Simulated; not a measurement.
A nudged elastic band was laid between two geometries of AlBH5NO (9 atoms, charge 0, multiplicity 1).

Computed with RKS BHLYP-D4/def2-SVP.

| Quantity | Value |
| --- | --- |
| movable images | 9 |
| climbing image | yes |
| spring | 5.0 eV/Å² |
| optimiser | quadratic models (default) |
| start path | through a guess of the saddle point |
| force threshold | 0.05 eV/Å |
| iteration limit | 56 |
| end points | relaxed |

Initial state:

```xyz
9
Properties=species:S:1:pos:R:3
B -1.037 0.850 -1.410
Al -0.079 0.028 0.286
N 1.379 -0.970 0.193
O -0.775 0.366 1.797
H -1.901 0.274 -2.017
H -0.772 1.940 -1.845
H 1.867 -1.373 0.976
H 1.852 -1.225 -0.659
H -0.534 0.111 2.679
```

Final state:

```xyz
9
Properties=species:S:1:pos:R:3
B -1.036 0.851 -1.410
Al -0.081 0.028 0.287
N 1.379 -0.968 0.193
O -0.779 0.361 1.798
H -1.907 0.279 -2.011
H -0.762 1.935 -1.852
H 1.857 -1.214 -0.659
H 1.863 -1.378 0.975
H -0.533 0.105 2.678
```

(1) What changes between the two ends?

(2) What energy profile does the band end with?

(3) What is the geometry of the highest image?

(4) What are the harmonic wavenumbers there?

Results:

(1) No bond is made or broken. The dihedral O4–Al2–N3–H8 goes from 180 to 0°. The two ends are copies of one structure, up to a mirror image or an exchange of like atoms.

(2) The run converged. The highest image is number 5 of 0 to 10, 5.6 kcal/mol above the ends, which have the same energy within 2 meV. A vibrational analysis at the climbing image gives one clearly imaginary mode, 329i cm⁻¹: a first-order saddle point.

```csv
image,path coordinate (Å),energy (kcal/mol),dihedral O4–Al2–N3–H8 (°)
0,0.00,0.0,180
1,0.38,0.2,-170
2,0.77,1.2,-153
3,1.15,3.0,-133
4,1.53,4.9,-112
5,1.92,5.6,-90
6,2.29,4.9,-69
7,2.67,3.1,-49
8,3.04,1.3,-30
9,3.42,0.2,-13
10,3.79,0.0,0
```

(3) 
```xyz
9
Properties=species:S:1:pos:R:3
B -1.091 0.804 -1.391
Al -0.082 0.040 0.291
N 1.400 -0.954 0.187
O -0.770 0.430 1.796
H -1.960 0.201 -1.963
H -0.829 1.871 -1.882
H 1.427 -1.958 0.124
H 2.342 -0.599 0.192
H -0.437 0.164 2.646
```

(4) 329i, 152, 192, 210, 213, 253, 420, 527, 557, 591, 637, 795, 866, 916, 1200, 1576, 2612, 2689, 3686, 3768, 4080 cm⁻¹.

The run took 12 min on 1 thread of Intel(R) Xeon(R) Platinum 8488C (Sapphire Rapids), on a shared host, peak memory 0.17 GiB.
